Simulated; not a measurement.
A set of 12 reactions (substitution), with CCSD(T)/CBS values in kJ/mol:

```tsv
reaction	ΔE
`CCB(C)S` + `C=N` → `C=NCC` + `CBS`	46.6
`C[B](C)[GaH2]` + `[Li][SH]` → `[Li][S]C` + `C[BH][GaH2]`	88.2
`N[CH2][SbH][TeH]` + `CCN` → `CCNCN` + `[SbH2][TeH]`	34.4
`COC(O)O` + NH₃ → `COC(N)O` + H₂O	1.7
`FC(F)C(F)(C(F)F)C(F)(F)F` + `CC(O)F` → `CC(F)OC(F)F` + `FC(F)C(F)C(F)(F)F`	-21.9
`FC(F)C(F)(C(F)F)C(F)(F)F` + `CCO` → `CCOC(F)F` + `FC(F)C(F)C(F)(F)F`	-36.0
`C=C(C)[SiH2][AlH2]` + HCl → `C=C(Cl)[SiH2][AlH2]` + CH₄	-3.7
`[CH3][GeH2][CH2]O` + `BO` → `BOCO` + `[CH3][GeH3]`	20.5
`B[N]([GeH3])CC` + `C1[SiH2][AsH]1` → `C[As]1C[SiH2]1` + `B[N](C)[GeH3]`	-3.3
`C[SiH](O)[SeH]` + `N[Si](O)(F)Cl` → `CO[Si](N)(F)Cl` + `O[SiH2][SeH]`	110.7
`C=C(Br)CF` + `C=CCO` → `C=CCOCF` + `C=CBr`	18.8
`CCC(F)Cl` + HCl → `CCC(Cl)Cl` + H–F	-9.1
```

Computed with an electronic-structure code on PBE0-D4/def2-TZVP structures; ΔE is electronic, products minus reactants. CBS: MP2 limit from def2 TZ/QZ plus the TZ coupled-cluster correction, frozen cores. This one scheme is used for every species. Functionals use def2-TZVPP. B3LYP here is the variant with VWN-RPA as its local correlation; programs differ in this. def2 core potentials past Kr. For As, Br, Ga, Ge, Li, Sb, Se, Te outer-core shells are correlated without core-valence functions, which leaves a few kJ/mol of doubt a bond. Scalar relativity is left out up to krypton. Each species was taken in one conformer, which may not be the lowest. Close contacts that the SMILES don't draw, and that count in the energies: Al···Cl 2.59 Å in `C=C(Cl)[SiH2][AlH2]`.

Question: Give the mean, mean absolute and largest difference (level minus CCSD(T)/CBS, kJ/mol) for: PBE-D4, r2SCAN-D4, PBE0-D4, B3LYP-D4, ωB97M-V, PBE0, B3LYP, HF/def2-TZVPP, MP2/def2-TZVPP, SCS-MP2/def2-TZVPP, CCSD(T)/def2-TZVPP, HF/def2-QZVPP, MP2/def2-QZVPP, CCSD/CBS(def2). (An estimate is asked.)

Answer: The calculation gave: 
```
             level  mean  mean absolute  largest
            PBE-D4  -1.4            3.7    -10.7
         r2SCAN-D4  -0.5            4.8     15.3
           PBE0-D4  -1.3            3.3      7.9
          B3LYP-D4  -2.5            5.3     11.9
           ωB97M-V  -0.8            3.8     12.4
              PBE0  -2.5            5.5     13.1
             B3LYP  -4.5            9.4     21.8
     HF/def2-TZVPP  -7.5           18.0     31.5
    MP2/def2-TZVPP   0.1            2.1     -5.7
SCS-MP2/def2-TZVPP  -2.0            3.3     -4.8
CCSD(T)/def2-TZVPP  -0.4            2.8      7.5
     HF/def2-QZVPP  -7.8           18.3     31.4
    MP2/def2-QZVPP   0.3            3.3    -10.0
    CCSD/CBS(def2)  -0.3            2.1      5.4
```

The largest T1 diagnostic in the set is 0.014, for `BO` (customary mark 0.02).

CCSD(T)/CBS is a level of theory with its own doubt, and the functionals carry their triple-zeta basis error, so these figures describe this set and don't rank the functionals.

Wall times of runs on species here (2 to 15 atoms): PBE-D4/def2-TZVPP single point (45 runs), 0.2 to 11 s each on 2 to 4 threads, plus one NVIDIA H100 GPU for 3 of the runs; r2SCAN-D4/def2-TZVPP single point (45 runs), 0.45 to 15 s each on 2 to 4 threads, plus one NVIDIA H100 GPU for 3 of the runs; MP2/def2-QZVPP single point (35 runs), 3.8 to 53 s each on 2 to 4 threads, plus one NVIDIA H100 GPU for 4 of the runs; PBE0-D4/def2-TZVP vibrational analysis (40 runs), 0.8 s to 4.1 min each on 2 to 4 threads, plus one NVIDIA H100 GPU for 4 of the runs. They ran on various AMD EPYC, Arm Neoverse and Intel Xeon processors (where recorded). Some hosts and some GPUs were shared with other jobs. The program was a development build.
